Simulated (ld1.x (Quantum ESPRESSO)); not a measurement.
## U: variants of one TM potential

Base potential:

uranium, norm-conserving Troullier–Martins (Kleinman–Bylander form), made with ld1.x (Quantum ESPRESSO) 7.5 (Wu–Cohen, scalar-relativistic). Core [Xe] 4f14 5d10 6s2, reference 5f3 6p6 6d1 7s1 7p0 (charge +1). Waves: 7s (bound): rc 3.65 bohr; 6p (bound): rc 2.85 bohr; 6d (bound): rc 3.00 bohr; 5f (bound): rc 1.80 bohr. Local part: all-electron potential smoothed inside 1.40 bohr (lloc = -2). Core correction: Bessel-smoothed model core inside 0.95 bohr.

All-electron outer shells of the reference configuration (Wu–Cohen, scalar-relativistic, ld1.x):

```
shell  level (eV)  outermost node (bohr)  outermost maximum (bohr)
   5d     -105.00                   0.43                      0.80
   6s      -53.98                   0.78                      1.35
   6p      -29.33                   0.89                      1.61
   5f       -9.39                   0.44                      1.07
   7s       -9.30                   1.74                      3.33
   6d       -7.90                   1.07                      2.35
   7p       -5.25                   2.18                      4.39
```

Cutoffs, loose and tight: the cutoffs (Ry, on a coarse ladder) from which the occupation-weighted sum of valence levels, in a spherical-Bessel basis at the reference potential, stays within 10 and 1 mRy of its value at 400 Ry. They do not see the model core or the augmentation charge, which bear on the density cutoff. Test errors are all-electron minus pseudo excitation energies from the reference, over the configurations 5f3 6p6 6d1 7s2 7p0; 5f3 6p6 6d1 7s0 7p0; 5f3 6p6 6d0 7s0 7p0; 5f3 6p6 6d1 7s0 7p2; 5f3 6p6 6d2 7s0 7p0; 5f3 6p6 6d0 7s2 7p0; 5f4 6p6 6d0 7s1 7p0. A dash means not determined; rows that change the core or the reference have their own tests. The largest error is taken over the tests solved by every variant that gives reliable tests at all: 5f3 6p6 6d0 7s0 7p0; 5f3 6p6 6d1 7s0 7p0; 5f3 6p6 6d1 7s2 7p0; 5f3 6p6 6d2 7s0 7p0.

A true bound ghost makes a file unfit for plane-wave use even where its test errors are small: the radial tests pick states by their node count and pass the ghost by. Where a test does run into it, the solver fails or the error is huge.

| change | outcome | cutoff, loose | cutoff, tight | bound ghosts | largest test error (meV) |
| --- | --- | --- | --- | --- | --- |
| base | generated | 80 Ry | 100 Ry | s | -29 |
| all radii but the core radius scaled by about 0.86 (s 3.14, p 2.46, d 2.58, f 1.54 bohr); local potential all-electron potential smoothed inside 1.20 bohr (lloc = -2) | generated | 100 Ry | 110 Ry | s, p | -27 |
| all radii but the core radius scaled by about 1.09 (s 3.98, p 3.10, d 3.26, f 1.96 bohr); local potential all-electron potential smoothed inside 1.52 bohr (lloc = -2) | generated | 80 Ry | 90 Ry | s | -41 |
| all radii but the core radius scaled by about 1.19 (s 4.32, p 3.38, d 3.56, f 2.14 bohr); local potential all-electron potential smoothed inside 1.66 bohr (lloc = -2) | generated | 70 Ry | 80 Ry | s | -64 |

Q: What comes out with this change to the base: all radii but the core radius scaled by about 0.79 (s 2.86, p 2.24, d 2.36, f 1.42 bohr); local potential all-electron potential smoothed inside 1.10 bohr (lloc = -2)?

A: outcome: generated; cutoff, loose: 110 Ry; cutoff, tight: 120 Ry; bound ghosts: s, p; largest test error (meV): -28.

Q: What comes out with this change to the base: all radii but the core radius scaled by about 1.34 (s 4.90, p 3.82, d 4.02, f 2.42 bohr); local potential all-electron potential smoothed inside 1.88 bohr (lloc = -2)?

A: outcome: generated; cutoff, loose: 60 Ry; cutoff, tight: 70 Ry; bound ghosts: s; largest test error (meV): -128.

Q: What comes out with this change to the base: all radii but the core radius scaled by about 1.24 (s 4.54, p 3.54, d 3.74, f 2.24 bohr); local potential all-electron potential smoothed inside 1.74 bohr (lloc = -2)?

A: outcome: generated; cutoff, loose: 70 Ry; cutoff, tight: 80 Ry; bound ghosts: s; largest test error (meV): -87.

Reading the sweep of the scale of all radii but the core radius (base = 1) (base included, trends over the rows without a ghost): Bound ghosts are found at 0.79, 0.86, 1, 1.09, 1.19, 1.24, 1.34. Every judged row has one, so this setting neither creates nor removes them.

Cost: 7 timed runs behind this took 2 to 2.4 s of wall time each (median 2.1 s), on one thread (processor not recorded).
